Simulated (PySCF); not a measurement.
A PySCF script (with the pyscf-properties extension) for the NMR shieldings of SMILES C[SiH2][C@H](C)[SiH2]C[SiH3], C₄H₁₆Si₃, on a GFN2-xTB geometry:

```python
import basis_set_exchange as bse
import numpy as np
from pyscf import gto, dft
from pyscf.prop import nmr

atoms = """
C    -3.012753   -0.235446    1.477779
Si   -2.532328   -0.312585   -0.353186
C    -0.824505    0.483665   -0.643187
C    -0.491984    0.481244   -2.135914
Si    0.565448   -0.330074    0.381838
C     2.250825    0.463762    0.005874
Si    3.710114   -0.302827    0.942180
H    -4.036372   -0.565079    1.622126
H    -2.372321   -0.873075    2.078163
H    -2.933906    0.773471    1.870435
H    -3.537300    0.415283   -1.147769
H    -2.513577   -1.711588   -0.803517
H    -0.895406    1.529876   -0.324924
H    -1.285035    0.953670   -2.714264
H     0.433139    1.019437   -2.337657
H    -0.376733   -0.537580   -2.500370
H     0.272464   -0.161151    1.812075
H     0.624969   -1.763714    0.063909
H     2.451227    0.391586   -1.063156
H     2.206256    1.529835    0.231400
H     3.857823   -1.709761    0.563921
H     4.945854    0.411434    0.598065
H     3.489349   -0.205162    2.386258
"""
names = dict.fromkeys(["C", "Si", "H"], "pcSseg-1")
basis = {el: gto.basis.parse(bse.get_basis(n, elements=[el], fmt="nwchem")) for el, n in names.items()}
mol = gto.M(atom=atoms, basis=basis, charge=0, verbose=0)
mf = dft.RKS(mol, xc="PBE0")
mf.grids.level = 2
mf.grids.alignment = dft.numint.BLKSIZE   # the property module wants whole blocks of grid points
mf.conv_tol = 1e-9
mf.kernel()

calc = nmr.RKS(mf)   # GIAO
C = mf.mo_coeff
Co = C[:, mf.mo_occ > 0]
resp = mf.gen_response(singlet=True, hermi=2)
def vind(x):   # induced exchange potential for any number of trial vectors
    d = np.einsum("pi,xij,qj->xpq", C, 2 * x.reshape(-1, C.shape[1], Co.shape[1]), Co, optimize=True)
    return np.einsum("xpq,pi,qj->xij", resp(d - d.transpose(0, 2, 1)), C, Co, optimize=True).ravel()
mo1, _ = nmr.rhf.solve_mo1(calc, with_cphf=vind)
sigma = calc.kernel(mo1)
for i, s in enumerate(sigma):   # ppm
    print("%2d %-2s %9.2f" % (i, mol.atom_pure_symbol(i), np.trace(s) / 3))
```

Task: Give the expected output.

Result: 
```
 0 C     193.30
 1 Si    383.49
 2 C     181.87
 3 C     173.24
 4 Si    384.96
 5 C     200.89
 6 Si    423.70
 7 H      31.64
 8 H      31.50
 9 H      31.67
10 H      27.44
11 H      27.68
12 H      31.56
13 H      30.33
14 H      30.23
15 H      30.88
16 H      27.46
17 H      27.73
18 H      31.61
19 H      32.14
20 H      27.83
21 H      27.53
22 H      27.81
```

These numbers come from an equivalent density-fitted implementation of the same equations, which agrees with the script to about 0.01 ppm for H and up to a few tenths of a ppm for heavy atoms, so last digits may differ.

Task: Turn these shieldings into chemical shifts. References, each an isolated molecule treated in the same way: 13C (σ = 186.93 ppm), 29Si (σ = 349.16 ppm), 1H (σ = 31.72 ppm) vs TMS.

Result: Averaging equivalent atoms: C 3: 13.7; C 2: 5.1; C 0: -6.4; C 5: -14.0; Si 1: -34.3; Si 4: -35.8; Si 6: -74.5; H 10: 4.28; H 16: 4.26; H 11: 4.04; H 20/21/22: 3.99; H 17: 3.99; H 13/14/15: 1.24; H 12: 0.16; H 7/8/9: 0.11; H 18: 0.10; H 19: -0.43 ppm. 

Size and cost of the density-fitted run: 220 basis functions, 83 s wall time on 1 thread of an Arm Neoverse N1, shared host; peak memory 1.1 GiB.
